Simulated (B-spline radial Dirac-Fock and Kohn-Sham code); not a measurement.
# Relativistic shifts of the levels of Hs⁹²⁺

System: hassium as Hs⁹²⁺ in the configuration 1s2 2s2 2p6 3s2 3p4 (predicted ground configuration).

Both columns are ΔSCF binding energies of the configuration average from an atomic code on a B-spline grid: non-relativistic Hartree-Fock with a point nucleus, and Dirac-Fock with a finite nucleus and the Coulomb interaction alone, averaged over the two j levels with weights 2j+1.

```
shell  Hartree-Fock (eV)  Dirac-Fock (eV)  shift (eV)  shift (%)
   1s           150040.3         184052.9   +34012.69     +22.67
   2s            34145.2          44275.0   +10129.81     +29.67
   3s            14307.2          17456.6    +3149.34     +22.01
   3p            14064.5          15467.4    +1402.92      +9.97
```

Relativity binds 1s, 2s, 3s, 3p more strongly, among those listed most of all 2s in relative terms.

Values without a named source are computed, but for edge energies of neutral atoms, which are taken from tables.
